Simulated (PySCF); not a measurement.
# Atomic charges by several schemes

Species: C8H8O.
Numbering: `[CH3:1][c:2]1[cH:3][cH:4][cH:5][c:6](=[O:7])[cH:8][cH:9]1` (hydrogens: H10, H11, H12 on C1; H13 on C3; H14 on C4; H15 on C5; H16 on C8; H17 on C9)

Cartesian coordinates in Å at the GFN2-xTB level; atoms count from 1:
```xyz
17
C8H8O angstrom
C      2.4684    0.3813   -0.0794
C      0.9946    0.1020   -0.0383
C      0.5576   -1.1805   -0.1652
C     -0.7707   -1.6795   -0.1562
C     -1.9472   -1.0284   -0.0208
C     -2.2404    0.3878    0.1588
O     -3.4053    0.7581    0.2602
C     -1.1683    1.3789    0.2181
C      0.1725    1.2573    0.1361
H      2.7812    0.8776    0.8388
H      3.0466   -0.5313   -0.1951
H      2.7000    1.0476   -0.9102
H      1.3198   -1.9400   -0.2946
H     -0.8340   -2.7553   -0.2805
H     -2.8528   -1.6238   -0.0478
H     -1.5659    2.3790    0.3529
H      0.7368    2.1811    0.2134
```

Density: PBE0/pcSseg-1 (PySCF); schemes: Mulliken, IAO, Hirshfeld and ESP-fitted. Geometry: GFN2-xTB; no solvent, vibrations or thermal averaging.

Question: Give the atomic charges in each scheme.

Answer: In e:

```
atom                 environment  Mulliken     IAO  Hirshfeld  ESP-fitted
  C1  carbon bonded to C and 3 H    -0.154  -0.423     -0.112      -0.626
  C2     unsaturated ring carbon    -0.310  +0.037     +0.025      +0.337
  C3  unsaturated ring CH carbon    -0.010  -0.152     -0.043      -0.278
  C4  unsaturated ring CH carbon    -0.035  -0.126     -0.028      -0.051
  C5  unsaturated ring CH carbon    -0.143  -0.172     -0.041      -0.362
  C6        ring carbonyl carbon    +0.270  +0.325     +0.117      +0.736
  O7             carbonyl oxygen    -0.413  -0.471     -0.277      -0.577
  C8  unsaturated ring CH carbon    -0.131  -0.159     -0.033      -0.330
  C9  unsaturated ring CH carbon    -0.006  -0.134     -0.029      -0.182
 H10             methyl hydrogen    +0.140  +0.157     +0.051      +0.177
 H11             methyl hydrogen    +0.117  +0.149     +0.050      +0.177
 H12             methyl hydrogen    +0.141  +0.157     +0.051      +0.177
 H13              hydrogen on C3    +0.092  +0.151     +0.050      +0.158
 H14              hydrogen on C4    +0.111  +0.162     +0.057      +0.146
 H15              hydrogen on C5    +0.117  +0.171     +0.052      +0.166
 H16              hydrogen on C8    +0.119  +0.172     +0.053      +0.168
 H17              hydrogen on C9    +0.093  +0.155     +0.054      +0.164
```

Mean size of the charges over all atoms: ESP-fitted 0.283 e, IAO 0.192 e, Mulliken 0.141 e, Hirshfeld 0.066 e. Each set sums to the total charge, 0, to within 0.001 e. The Mulliken scheme counts on each atom the diagonal of the density matrix times the overlap matrix over that atom's basis functions.

Lowest charge. The schemes don't all agree: Mulliken O7 (-0.413); IAO O7 (-0.471); Hirshfeld O7 (-0.277); ESP-fitted C1 (-0.626).

Highest charge. All schemes agree: Mulliken C6 (+0.270); IAO C6 (+0.325); Hirshfeld C6 (+0.117); ESP-fitted C6 (+0.736).

Question: How many electrons does the IAO scheme count on O7?

Answer: Z − q = 8 − (-0.471) = 8.471.

Question: Sum the charges by element, for elements with more than one atom.

Answer: 
| element | atoms | Mulliken | IAO | Hirshfeld | ESP-fitted |
| --- | --- | --- | --- | --- | --- |
| C | 8 | -0.518 | -0.802 | -0.143 | -0.755 |
| H | 8 | +0.931 | +1.273 | +0.419 | +1.333 |

Question: How closely do the schemes follow one another over all atoms?

Answer: Correlation coefficient and root-mean-square difference: IAO with Hirshfeld 0.94, 0.140 e; IAO with ESP-fitted 0.94, 0.154 e; Hirshfeld with ESP-fitted 0.86, 0.267 e; Mulliken with Hirshfeld 0.83, 0.112 e; Mulliken with IAO 0.83, 0.124 e; Mulliken with ESP-fitted 0.68, 0.254 e.

These values come from a run that also computed NMR shieldings. Hardware: one thread, Intel Xeon 6975P-C (x86_64), shared host. Cost: 20 s wall, 0.79 GiB resident at most.
